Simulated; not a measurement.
Dispersion coefficients C6 (hartree bohr^6) between ground-configuration atoms and ions, from the Casimir-Polder integral (3/pi) of alpha_A(iw) alpha_B(iw). All-electron calculation, non-relativistic Kohn-Sham, exchange-only LDA, spin-polarised, spherical densities, point nucleus; open shells are filled with parallel spins first (spin-orbit coupling, left out, can overturn this in heavy ions). Program: a radial shooting solver on a logarithmic mesh with Libxc functionals. Response by self-consistent Sternheimer equations with the Hartree and adiabatic exchange-only LDA kernel. For heavy and open-shell atoms this level of theory can miss by tens of per cent.

C6,Md,Ar+,Ne3+,Lr,Nb,Lr+,Th+,Rf,Tl
Md,4120,,,,,,,,
Ar+,255.0,33.54,,,,,,,
Ne3+,27.30,4.238,0.6261,,,,,,
Lr,4210,269.7,28.83,4315,,,,,
Nb,2123,157.8,17.30,2193,1146,,,,
Lr+,2133,161.3,17.99,2207,1157,1172,,,
Th+,2751,205.1,22.57,2843,1487,1503,1930,,
Rf,3291,227.1,24.73,3385,1743,1758,2261,2672,
Tl,2115,161.3,17.98,2186,1147,1159,1488,1741,1149

Static polarisabilities (bohr^3): Md ([Rn] 5f13 7s2) 233.2, Ar+ ([Ne] 3s2 3p5) 7.335, Ne3+ ([He] 2s2 2p3) 0.7042, Lr ([Rn] 5f14 7s2 7p1) 229.6, Nb ([Kr] 4d4 5s1) 100.1, Lr+ ([Rn] 5f14 7s2) 95.65, Th+ ([Rn] 6d1 7s2) 127.0, Rf ([Rn] 5f14 6d2 7s2) 168.8, Tl ([Hg] 6p1) 99.54. The combination rule 2 Ca Cb / ((alpha_b/alpha_a) Ca + (alpha_a/alpha_b) Cb) gives 1748 for Lr+-Rf, against 1758 from the integral.

Cost: 9 timed runs behind this took 0.42 to 5.1 s of wall time each (median 4.3 s), on one thread (processor not recorded).
